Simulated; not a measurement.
Results of a calculation; reference values are marked as such.
Mt, configuration [Rn] 5f14 6d7 7s2 (a chosen configuration; the ground configuration is not known). Level of theory: scalar-relativistic Kohn-Sham, exchange-only LDA, spin-unpolarised, spherical densities, finite nucleus; Fermi nuclear charge, rms radius 6.02 fm (estimated from 0.836 A^(1/3) + 0.57 fm) (a radial shooting solver on a logarithmic mesh with Libxc functionals).

Normalised radial functions P(r) = r R(r), r in bohr:

```
   r/bohr * 7s (the largest magnitude, 0.695, reaches the edge; | marks zero)
0.0006463                             |*
0.0007646                             |*
0.0009117                             | *
 0.001078                             | *
 0.001276                             | *
 0.001509                             | *
 0.001785                             | *
 0.002112                             | *
 0.002498                             | *
 0.002955                             | *
 0.003524                             | *
 0.004168                             | *
 0.004931                             | *
 0.005833                             | *
   0.0069                             | *
 0.008162                             |*
 0.009656                             *
  0.01142                             *
  0.01362                            *|
  0.01611                           * |
  0.01906                          *  |
  0.02255                          *  |
  0.02667                          *  |
  0.03155                          *  |
  0.03732                           * |
  0.04415                            *|
  0.05264                             |*
  0.06227                             |  *
  0.07367                             |   *
  0.08714                             |    *
   0.1031                             |  *
   0.1219                             *
   0.1442                          *  |
   0.1706                       *     |
   0.2035                       *     |
   0.2407                          *  |
   0.2847                             | *
   0.3368                             |      *
   0.3984                             |        *
   0.4713                             |    *
   0.5575                           * |
   0.6595                    *        |
   0.7865                *            |
   0.9303                  *          |
    1.101                         *   |
    1.302                             |     *
     1.54                             |               *
    1.822                             |                       *
    2.155                             |                          *
    2.549                             |                         *
     3.04                             |                      *
    3.596                             |                *
    4.254                             |           *
    5.032                             |      *
    5.952                             |   *
    7.041                             | *
    8.329                             |*
    9.853                             *
    11.75                             *
     13.9                             *
    16.44                             *
    19.45                             *
```

7s: eigenvalue -7.230 eV, 6 radial nodes at r = 0.0108, 0.0471, 0.122, 0.264, 0.540, 1.18 bohr, <r> = 2.72 bohr, 90 % of the charge inside 4.02 bohr.

Timing: the calculation behind this needed 0.22 s (wall time) on one thread of Intel Xeon Platinum 8488C. The host was shared with other jobs.
